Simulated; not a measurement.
Isoelectronic series with 34 electrons, each ion in its NIST ground configuration. Calculated with a radial shooting solver on a logarithmic mesh with Libxc functionals: Dirac Kohn-Sham, PBE, spin-unpolarised, spherical densities, finite nucleus; open shells are shared between the two j in proportion to 2j + 1; Fermi nuclear charge, rms radius of each element as measured or else 0.836 A^(1/3) + 0.57 fm. Total energies (hartree) and orbital eigenvalues (hartree) (* marks an orbital that is empty in some or all of the ions):

| ion | configuration | E (hartree) | 5s1/2* | 4d5/2* | 4d3/2* | 4p3/2 | 4p1/2 |
|---|---|---|---|---|---|---|---|
| W40+ | [Ar] 3d10 4s2 4p4 | -15155.4812 | -44.78882 | -63.92367 | -64.69843 | -70.38988 | -73.95148 |
| Au45+ | [Ar] 3d10 4s2 4p4 | -17659.2935 | -55.68344 | -79.16509 | -80.26201 | -86.61226 | -91.67518 |
| Po50+ | [Ar] 3d10 4s2 4p4 | -20403.0578 | -67.89062 | -96.00047 | -97.51103 | -104.5304 | -111.5743 |
| Ac55+ | [Ar] 3d10 4s2 4p4 | -23404.8862 | -81.48319 | -114.4348 | -116.4672 | -124.1676 | -133.7982 |
| Pu60+ | [Ar] 3d10 4s2 4p4 | -26686.3707 | -96.54832 | -134.4739 | -137.1548 | -145.5494 | -158.5329 |
| Es65+ | [Ar] 3d10 4s2 4p4 | -30277.5483 | -113.2007 | -156.1237 | -159.5999 | -168.7031 | -186.0147 |
| Rf70+ | [Ar] 3d10 4s2 4p4 | -34211.4522 | -131.5697 | -179.3910 | -183.8321 | -193.6591 | -216.5452 |
| Mt75+ | [Ar] 3d10 4s2 4p4 | -38535.2583 | -151.8282 | -204.2821 | -209.8816 | -220.4485 | -250.5233 |

Run times: 8 timed runs behind this took 0.2 to 0.22 s of wall time each (median 0.21 s), on one thread (processor not recorded).
